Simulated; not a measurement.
Calculated with an electronic-structure code (gas phase, PBE0-D4/def2-TZVP geometries, no zero-point term in ΔE). CCSD(T)/CBS is the MP2 limit (def2-TZVPP, def2-QZVPP) plus CCSD(T) − MP2 in def2-TZVPP, frozen cores. This one scheme is used for every species. DFT in def2-TZVPP. Each species was taken in one conformer, which may not be the lowest.

Consider the ligand exchange at the Si–C bond: `CC(F)[SiH2]F` + HCl → `F[SiH2]Cl` + `CCF`.

| level | ΔE (kJ/mol) | difference from CCSD(T)/CBS |
| --- | --- | --- |
| PBE-D4 | -120.2 | 6.3 |
| r2SCAN-D4 | -127.8 | -1.3 |
| B2PLYP | -130.5 | -4.0 |
| PBE | -123.8 | 2.7 |
| PBE0 | -128.5 | -2.0 |
| MP2/def2-TZVPP | -130.3 | -3.8 |
| HF/def2-QZVPP | -144.1 | -17.6 |
| SCS-MP2/def2-QZVPP | -131.8 | -5.3 |
| HF/CBS(def2) | -144.2 | -17.7 |
| MP2/CBS(def2) | -132.4 | -5.9 |
| CCSD(T)/CBS | -126.5 | 0 |

Largest T1 diagnostic among the species: 0.011.

The D4 term adds +5.6 kJ/mol with B3LYP and +3.3 kJ/mol with PBE0; it sums over pairs of atoms, weighted by their polarisabilities, and B3LYP, whose exchange is more repulsive, gets the larger term. From PBE to PBE0 (25 % exact exchange), in def2-TZVPP and without D4, ΔE moves by −4.7 kJ/mol. In def2-TZVPP, CCSD(T) changes the Hartree–Fock value by +19.1 kJ/mol (the triples alone add +1.8 kJ/mol) and MP2 changes it by +13.1 kJ/mol.

B3LYP here is the variant with VWN-RPA as its local correlation; programs differ in this.

CCSD(T)/CBS has its own doubt, a few kJ/mol and more with outer-core shells, so smaller differences from it don't rank the levels.

Wall times of runs on species here (2 to 11 atoms): PBE-D4/def2-TZVPP single point (4 runs), 0.25 to 2 s each on 2 to 4 threads; r2SCAN-D4/def2-TZVPP single point (4 runs), 0.6 to 3.9 s each on 2 to 4 threads; PBE0-D4/def2-TZVP relaxation (4 runs), 0.65 to 19 s each on 2 to 4 threads; PBE0-D4/def2-TZVP vibrational analysis (3 runs), 1.5 to 30 s each on 2 threads. They ran on AMD EPYC 7R13 or Arm Neoverse V2 (where recorded). Some hosts were shared, so the times are rough. The program was a development build.
